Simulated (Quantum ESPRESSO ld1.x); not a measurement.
Problem. All-electron atom: the polonium ion Po36+ in [Kr] 4d10 4f2. All-electron calculation, Dirac Kohn-Sham, BLYP, spin-unpolarised, spherical densities, point nucleus; open shells are shared between the two j in proportion to 2j + 1. Program: ld1.x of Quantum ESPRESSO 7.5. Some entries of the table are withheld. Estimate them.

| orbital | occ. | eigenvalue (hartree) | <r> (bohr) |
|---|---|---|---|
| 1s1/2 | 2 | (1) | 0.01553 |
| 2s1/2 | 2 | -669.463 | 0.06465 |
| 2p1/2 | 2 | -645.409 | 0.05291 |
| 2p3/2 | 4 | -555.123 | 0.06209 |
| 3s1/2 | 2 | -201.824 | 0.1674 |
| 3p1/2 | 2 | -191.064 | 0.1580 |
| 3p3/2 | 4 | -170.564 | 0.1742 |
| 3d3/2 | 4 | -153.147 | 0.1511 |
| 3d5/2 | 6 | -148.821 | 0.1560 |
| 4s1/2 | 2 | -82.2890 | 0.3505 |
| 4p1/2 | 2 | -77.5674 | (2) |
| 4p3/2 | 4 | -71.6136 | (3) |
| 4d3/2 | 4 | -64.0467 | 0.3666 |
| 4d5/2 | 6 | -62.8394 | 0.3743 |
| 4f5/2 | 0.857143 | -53.5279 | 0.3480 |
| 4f7/2 | 1.14286 | -53.1888 | 0.3514 |
| 5s1/2 | 0 | -43.8460 | 0.6358 |
| 5p1/2 | 0 | (4) | 0.6441 |
| 5p3/2 | 0 | (5) | 0.6825 |

Solution. 
(1) 1s1/2 eigenvalue (hartree): -3474.48
(2) 4p1/2 <r> (bohr): 0.3479
(3) 4p3/2 <r> (bohr): 0.3751
(4) 5p1/2 eigenvalue (hartree): -41.7063
(5) 5p3/2 eigenvalue (hartree): -39.4846

Run time: the run behind this took 2 s of wall time on one thread (processor not recorded).
